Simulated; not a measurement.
Kr III, 34 electrons, occupied as [Ar] 3d10 4p4 5p2 (not the ground configuration). Method: scalar-relativistic Kohn-Sham, r2SCAN, spin-polarised, spherical densities, finite nucleus; open shells are filled with parallel spins first; meta-GGA in the generalised Kohn-Sham scheme; Fermi nuclear charge, rms radius 4.1884 fm; computed with a radial shooting solver on a logarithmic mesh with Libxc functionals.

Normalised radial functions P(r) = r R(r), r in bohr:

r,3p down
0.001611,0.0018
0.001861,0.0023
0.002149,0.0030
0.002482,0.0039
0.002866,0.0050
0.00331,0.0066
0.003823,0.0085
0.004415,0.0111
0.005099,0.0144
0.005889,0.0187
0.006801,0.0243
0.007854,0.0315
0.009071,0.0406
0.01048,0.0524
0.0121,0.0673
0.01397,0.0860
0.01614,0.1096
0.01863,0.1387
0.02152,0.1745
0.02485,0.2177
0.0287,0.2692
0.03315,0.3293
0.03828,0.3978
0.04421,0.4734
0.05106,0.5536
0.05897,0.6341
0.0681,0.7083
0.07865,0.7672
0.09083,0.7995
0.1049,0.7923
0.1211,0.7323
0.1388,0.6170
0.1603,0.4266
0.1851,0.1675
0.2138,-0.1481
0.2469,-0.4969
0.2852,-0.8436
0.3293,-1.1472
0.3803,-1.3674
0.4392,-1.4749
0.5073,-1.4588
0.5858,-1.3310
0.6766,-1.1213
0.7814,-0.8697
0.9024,-0.6177
1.042,-0.3986
1.204,-0.2315
1.39,-0.1199
1.605,-0.0545
1.854,-0.0215
2.141,-0.0073
2.473,-0.0021
2.856,-0.0005
3.298,-0.0001
3.809,0.0000
4.399,0.0000
5.08,0.0000
5.867,0.0000
6.775,0.0000
7.825,0.0000
9.037,0.0000
10.44,0.0000
12.05,0.0000

3p down: eigenvalue -242.97 eV, 1 radial node at r = 0.200 bohr, <r> = 0.538 bohr, 90 % of the charge inside 0.819 bohr.

Run time: the calculation behind this took 0.18 s (wall time) on one thread (processor not recorded).
